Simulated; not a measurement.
Reaction (formal exchange of groups at a Ge–Al bond): `[NH2][AlH][GeH2][F]` + `FC(F)F` → `[F][GeH2][C](F)(F)F` + `[NH2][AlH2]`

Computed with an electronic-structure code on PBE0-D4/def2-TZVP structures; ΔE is electronic, products minus reactants. CCSD(T)/CBS is the MP2 limit (def2-TZVPP, def2-QZVPP) plus CCSD(T) − MP2 in def2-TZVPP, frozen cores. This one scheme is used for every species. DFT in def2-TZVPP. For Ge outer-core shells are correlated without core-valence functions, which leaves a few kJ/mol of doubt a bond. Scalar relativity is left out up to krypton. One conformer a species, not always the lowest.

CCSD(T)/CBS gives +75.4 kJ/mol.

(1) Another level gave +77.6 kJ/mol. Which?
A. r2SCAN/def2-TZVPP
B. BHLYP/def2-TZVPP
C. B97M-V/def2-TZVPP
D. ωB97M-V/def2-TZVPP

Largest T1 diagnostic among the species: 0.013.

Results:

(1) B. BHLYP 77.6, r2SCAN 73.3, ωB97M-V 68.6, B97M-V 63.1 kJ/mol.

From BLYP to BHLYP (50 % exact exchange), in def2-TZVPP and without D4, ΔE moves by +5.5 kJ/mol. At CCSD(T), def2-SVP lies −5.3 kJ/mol from the extrapolated value and def2-TZVPP −1.3 kJ/mol. In def2-TZVPP, CCSD(T) changes the Hartree–Fock value by −4.3 kJ/mol (the triples alone add −1.4 kJ/mol) and MP2 changes it by −5.4 kJ/mol.

CCSD(T)/CBS has its own doubt, a few kJ/mol and more with outer-core shells, so smaller differences from it don't rank the levels.

Wall-clock times of runs on species here (5 to 9 atoms): PBE0-D4/def2-TZVPP single point (4 runs), 0.65 to 2.8 s each; wB97M-V/def2-TZVPP single point (4 runs), 2.4 to 10 s each; PBE0-D4/def2-TZVP relaxation (4 runs), 3.8 to 29 s each; CCSD(T)/def2-QZVPP single point (2 runs), 44 to 77 s each. They ran on 2 to 4 threads of Arm Neoverse V1 or Arm Neoverse V2 (where recorded). Some hosts were shared, and the program was a development build.
